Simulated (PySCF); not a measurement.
Two-component Hartree-Fock for Cf⁶¹⁺ (californium, charge +61)

Start: [Kr] 4d1; 4d5/2 filled at m_j = +5/2. Calculated with PySCF 2.14 in an uncontracted even-tempered set (16 s from 11 bohr⁻², ratio 2.8; 14 p from 14 bohr⁻², ratio 2.8; 9 d from 14 bohr⁻², ratio 2.8; 3 f from 51 bohr⁻², ratio 3): generalised Hartree-Fock with the X2C-1e Hamiltonian and a Gaussian nucleus; one run each with spin-orbit coupling (SO) screened by Boettger's factors, then bare. This is a chosen level, not necessarily the ground level.

| spinor shell | electrons | ε, screened SO (eV) | ε, bare SO (eV) | weight of nominal j (bare SO) | rms radius, bare SO (bohr) |
| --- | --- | --- | --- | --- | --- |
| 1s1/2 | 2 | -139378.8 | -139372.6 | 1.000 | 0.0138 |
| 2s1/2 | 2 | -29812.0 | -29810.0 | 1.000 | 0.0560 |
| 2p1/2 | 2 | -28918.2 | -29033.2 | 1.000 | 0.0465 |
| 2p3/2 | 4 | -23648.9 | -23623.0 | 1.000 | 0.0570 |
| 3s1/2 | 2 | -10309.9 | -10309.3 | 1.000 | 0.142 |
| 3p1/2 | 2 | -9915.7 | -9942.9 | 1.000 | 0.134 |
| 3p3/2 | 4 | -8622.5 | -8616.0 | 1.000 | 0.154 |
| 3d3/2 | 4 | -8033.2 | -8051.5 | 1.000 | 0.132 |
| 3d5/2 | 6 | -7780.2 | -7769.1 | 1.000 | 0.137 |
| 4s1/2 | 2 | -4840.2 | -4840.0 | 1.000 | 0.297 |
| 4p1/2 | 2 | -4665.6 | -4674.6 | 1.000 | 0.288 |
| 4p3/2 | 4 | -4239.5 | -4237.3 | 1.000 | 0.317 |
| 4d5/2 | 1 | -3911.2 | -3907.4 | 1.000 | 0.309 |

```tsv
quantity	screened SO	bare SO
E (hartree)	-29962.25048	-29969.04312
M_J	5/2	5/2
⟨J²⟩	8.750	8.750
⟨L²⟩	6.294	6.310
⟨S²⟩	1.044	1.061
```

Each row is a mean over spinors that exchange with the open shell spreads, by up to 20.663 eV (4p3/2).

Breit and QED terms are absent; they matter most for the inner s and p1/2 levels.

Densities and radii are taken from the X2C orbitals without a picture-change correction, which distorts them close to the nucleus.
